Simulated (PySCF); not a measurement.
A species of formula C9H9N3 has this rotational fingerprint, computed with PBE0/pcSseg-1 in PySCF (dipole) on a GFN2-xTB geometry, gas phase:

| Quantity | Value |
| --- | --- |
| Rotational constants | A = 3592, B = 523.3, C = 458.1 MHz |
| Dipole components | \|μa\| = 0.44 D, \|μb\| = 0.00 D, \|μc\| = 0.06 D |
| Inertial defect | -3.13 u·Å² |
| κ | -0.96 |

Question: Which structure is it? (One computed conformer of each.)
A. `[CH3:1][c:2]1[cH:3][cH:4][c:5](-[n:6]2[n:7][cH:8][cH:9][n:10]2)[cH:11][cH:12]1` with C4–C5–N6–N7 180°
B. `[CH3:1][c:2]1[cH:3][cH:4][cH:5][cH:6][c:7]1-[n:8]1[cH:9][cH:10][n:11][n:12]1` with C6–C7–N8–C9 -35°
C. `[cH:1]1[cH:2][c:3]2[cH:4][n:5][n:6][n:7]2[cH:8][c:9]1[CH:10]1[CH2:11][CH2:12]1` with C8–C9–C10–C11 33°

Answer: A. It is Cc1ccc(-n2nccn2)cc1, a near-prolate asymmetric top, point group Cs. The candidates at the same level (rigid rotor, commonest isotopes):

| SMILES | A (MHz) | B (MHz) | C (MHz) | μa (D) | μb (D) | μc (D) | Δ (u·Å²) | point group | rotor |
| --- | --- | --- | --- | --- | --- | --- | --- | --- | --- |
| Cc1ccc(-n2nccn2)cc1 | 3592 | 523.3 | 458.1 | 0.44 | 0.00 | 0.06 | -3.13 | Cs | near-prolate asymmetric top |
| c1cc2cnnn2cc1C1CC1 | 2514 | 623.5 | 519.9 | 4.28 | 3.41 | 0.01 | -39.51 | near Cs | asymmetric top |
| Cc1ccccc1-n1ccnn1 | 2214 | 713.5 | 559.1 | 2.68 | 2.41 | 1.72 | -32.59 | C1 | asymmetric top |

`c1cc2cnnn2cc1C1CC1` has A 30 % too low; `Cc1ccccc1-n1ccnn1` has A 38 % too low. In the right answer the mirror of this Cs structure is the ac plane, so μb vanishes by symmetry. No structure here is proved a minimum.

Timing: 3 timed runs behind this (PBE0/pcSseg-1 NMR shielding; inputs of 21 atoms) needed 59 s to 5.7 min of wall time each, on one thread of various Arm Neoverse and Intel Xeon processors. The hosts were shared, so the times are rough.
